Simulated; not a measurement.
The protactinium ion Pa+, configuration [Rn] 5f3 7s1 (not the ground configuration).

Method: Dirac Kohn-Sham, PBEsol, spin-unpolarised, spherical densities, finite nucleus; open shells fill j = l - 1/2 first; Fermi nuclear charge, rms radius 5.6995 fm; computed with a radial shooting solver on a logarithmic mesh with Libxc functionals.

Energy parts (eV):
part                       energy
total                  -742311.03
kinetic                 902532.16
electron-nucleus      -1909726.14
Hartree                 277458.56
exchange-correlation    -12575.61

Orbitals (lengths in bohr, moments of r in powers of bohr; <r^-3> diverges for s and p1/2; r(90%) holds 90 % of the orbital's charge):
| orbital | occ. | eigenvalue (eV) | <r> | r(90%) | <1/r> | <r^-3> | small-component weight |
|---|---|---|---|---|---|---|---|
| 1s1/2 | 2 | -112594.8 | 0.01389 | 0.0257 | 120.1 | - | 1.24e-01 |
| 2s1/2 | 2 | -20944.55 | 0.05752 | 0.0909 | 30.29 | - | 2.92e-02 |
| 2p1/2 | 2 | -20210.38 | 0.04661 | 0.0788 | 30.28 | - | 2.93e-02 |
| 2p3/2 | 4 | -16587.24 | 0.05670 | 0.0922 | 22.50 | 33940 | 2.49e-02 |
| 3s1/2 | 2 | -5267.370 | 0.1497 | 0.221 | 11.04 | - | 1.00e-02 |
| 3p1/2 | 2 | -4928.989 | 0.1406 | 0.213 | 10.95 | - | 9.96e-03 |
| 3p3/2 | 4 | -4096.769 | 0.1588 | 0.238 | 8.901 | 8377 | 8.66e-03 |
| 3d3/2 | 4 | -3550.681 | 0.1370 | 0.213 | 8.805 | 1489 | 8.55e-03 |
| 3d5/2 | 6 | -3380.736 | 0.1424 | 0.220 | 8.386 | 1153 | 8.23e-03 |
| 4s1/2 | 2 | -1332.389 | 0.3259 | 0.467 | 4.730 | - | 3.61e-03 |
| 4p1/2 | 2 | -1179.626 | 0.3243 | 0.470 | 4.623 | - | 3.51e-03 |
| 4p3/2 | 4 | -963.8237 | 0.3606 | 0.521 | 3.915 | 2194 | 3.01e-03 |
| 4d3/2 | 4 | -717.6887 | 0.3579 | 0.531 | 3.734 | 364.9 | 2.80e-03 |
| 4d5/2 | 6 | -677.8613 | 0.3689 | 0.546 | 3.587 | 275.1 | 2.68e-03 |
| 4f5/2 | 6 | -354.5691 | 0.3597 | 0.559 | 3.315 | 67.24 | 2.34e-03 |
| 4f7/2 | 8 | -344.3033 | 0.3652 | 0.567 | 3.260 | 63.02 | 2.29e-03 |
| 5s1/2 | 2 | -294.4362 | 0.6832 | 0.965 | 2.088 | - | 1.14e-03 |
| 5p1/2 | 2 | -235.5697 | 0.7120 | 1.01 | 1.977 | - | 1.05e-03 |
| 5p3/2 | 4 | -185.3300 | 0.7919 | 1.13 | 1.715 | 508.4 | 8.80e-04 |
| 5d3/2 | 4 | -98.9637 | 0.8942 | 1.30 | 1.487 | 68.78 | 6.88e-04 |
| 5d5/2 | 6 | -91.5931 | 0.9233 | 1.35 | 1.432 | 51.08 | 6.50e-04 |
| 6s1/2 | 2 | -48.6660 | 1.529 | 2.18 | 0.8683 | - | 2.68e-04 |
| 6p1/2 | 2 | -32.1572 | 1.721 | 2.48 | 0.7627 | - | 2.10e-04 |
| 6p3/2 | 4 | -24.3505 | 1.968 | 2.85 | 0.6538 | 75.48 | 1.61e-04 |
| 7s1/2 | 1 | -8.5518 | 3.945 | 5.67 | 0.3183 | - | 3.99e-05 |
| 5f5/2 | 3 | -5.8745 | 1.709 | 2.92 | 0.8167 | 4.373 | 2.35e-04 |
| 5f7/2 | 0 | -5.2563 | 1.794 | 3.10 | 0.7853 | 3.888 | 2.20e-04 |

The highest occupied level is 5f5/2 at -5.874 eV. Summed over all electrons, <r^2> = 77.95 bohr^2, which gives a Langevin (diamagnetic) susceptibility term of -61.7 x 10^-6 cm^3/mol.

Timing: the calculation behind this took 0.28 s of wall time on one thread (processor not recorded).
